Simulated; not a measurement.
A small benchmark: atomisation enthalpy at 298 K

10 molecules holding an element from Na to Cl; the atomisation enthalpy at 298 K in kJ/mol, computed less measured. Shapes, held fixed at every level: PBE0-D4/def2-TZVP. Flexible molecules stand in one conformer, not always the lowest. Thermal terms are harmonic and unscaled (PBE0-D4/def2-TZVP); the spin-orbit lowering of the free atoms is taken from their spectra. Programs: an electronic-structure code. Measured values: CRC Handbook of Chemistry and Physics, NIST-JANAF tables.

Levels: A = wB97X-V/def2-TZVPP; B = MP2/def2-TZVPP; C = CCSD/def2-TZVPP; D = CCSD(T)/CBS estimate.

```tsv
molecule	from tabulated heats	A	B	C	D
SO2 (sulfur dioxide)	1072	-20	+27	-137	-7
BCl3 (boron trichloride)	1337	+7	+40	-84	-7
CHNS (isothiocyanic acid)	1557	+4	+2	-130	-12
Si(CH3)F3 (methyltrifluorosilane)	3292	+30	+62	-88	+48
C2H6OS (dimethyl sulfoxide)	3419	-1	-53	-173	-3
C2H6S2 (dimethyl disulfide)	3320	+14	-65	-155	-1
C3H6S (thietane)	3675	+10	-47	-157	-8
C4H8S (tetrahydrothiophene)	4923	+10	-58	-200	-10
C4H8Cl2 (1,4-dichlorobutane)	5037	+3	-52	-206	-8
C4H9Cl (2-chloro-2-methylpropane)	5133	-2	-64	-187	-6
```

Q: Sum up the errors.

A: 
| level | kind | mean error | mean absolute error | worst case |
| --- | --- | --- | --- | --- |
| wB97X-V/def2-TZVPP | range-separated hybrid | +5.5 | 10.1 | Si(CH3)F3 |
| MP2/def2-TZVPP | perturbation theory | -20.8 | 47.0 | C2H6S2 |
| CCSD/def2-TZVPP | coupled cluster or CI | -151.7 | 151.7 | C4H8Cl2 |
| CCSD(T)/CBS estimate | coupled cluster or CI | -1.4 | 11.0 | Si(CH3)F3 |

On this set wB97X-V/def2-TZVPP has the smallest mean absolute error and CCSD/def2-TZVPP the largest. wB97X-V/def2-TZVPP is too high in 7 of 10; CCSD/def2-TZVPP is too low in 10 of 10; CCSD(T)/CBS estimate is too low in 9 of 10. The heats of C4H8Cl2, C4H9Cl come from older tables and can be uncertain by 10 kJ/mol or more. Heats of the atoms come from ATcT where it has them, that of boron, 570 kJ/mol, from recent work. The levels differ in basis as well as in method. The tabulated value of Si(CH3)F3 is in doubt (older tables, estimates, or at odds with other calculations) and kept here. Over the 9 molecules whose values aren't doubted the mean absolute errors are A 7.9; B 45.3; C 158.8; D 6.9. The smallest two are near a tie. For CCSD/def2-TZVPP the error tends to grow with the atomisation enthalpy. Correlated wave functions converge slowly with the basis. CCSD also lacks the triples, which bind further. The CBS estimate extrapolates MP2 from def2-TZVPP and def2-QZVPP and adds CCSD(T) − MP2 in the triple-zeta set, cores frozen. The set is small.

Wall time of the runs with 3 to 14 atoms in the input, where recorded: wB97X-V/def2-TZVPP single point (10 runs), 2.4 to 23 s each on 2 to 4 threads, plus one NVIDIA H100 GPU for one of the runs; CCSD(T)/def2-TZVPP single point (10 runs), 4 s to 4.4 min each on 2 to 4 threads, plus one NVIDIA H100 GPU for one of the runs; PBE0-D4/def2-TZVP vibrational analysis (10 runs), 4.9 s to 9.3 min each on 2 to 4 threads, plus one NVIDIA H100 GPU for one of the runs. They ran on 2 to 4 threads of various AMD EPYC, Arm Neoverse and Intel Xeon processors (where recorded), plus one NVIDIA H100 GPU for 3 of the runs. Each time covers all that its run computed. Some hosts and some GPUs were shared, so the times are rough. The program was a development build.
